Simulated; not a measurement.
All-electron atom: Be III in [He] (the NIST ground configuration). All-electron calculation, non-relativistic Kohn-Sham, exchange-only PBE, spin-polarised, spherical densities, point nucleus. Program: a radial shooting solver on a logarithmic mesh with Libxc functionals.

X-ray form factor f0, the Fourier transform of the density (f0(0) = 2):

| sin(theta)/lambda (1/angstrom) | f0 (electrons) |
|---|---|
| 0.05 | 1.991 |
| 0.1 | 1.965 |
| 0.15 | 1.924 |
| 0.2 | 1.867 |
| 0.25 | 1.799 |
| 0.3 | 1.720 |
| 0.4 | 1.543 |
| 0.5 | 1.355 |
| 0.6 | 1.171 |
| 0.8 | 0.846 |
| 1 | 0.600 |
| 1.25 | 0.389 |
| 1.5 | 0.255 |
| 2 | 0.118 |

Time and hardware: the calculation behind this took 0.07 s of wall time on one thread (processor not recorded).
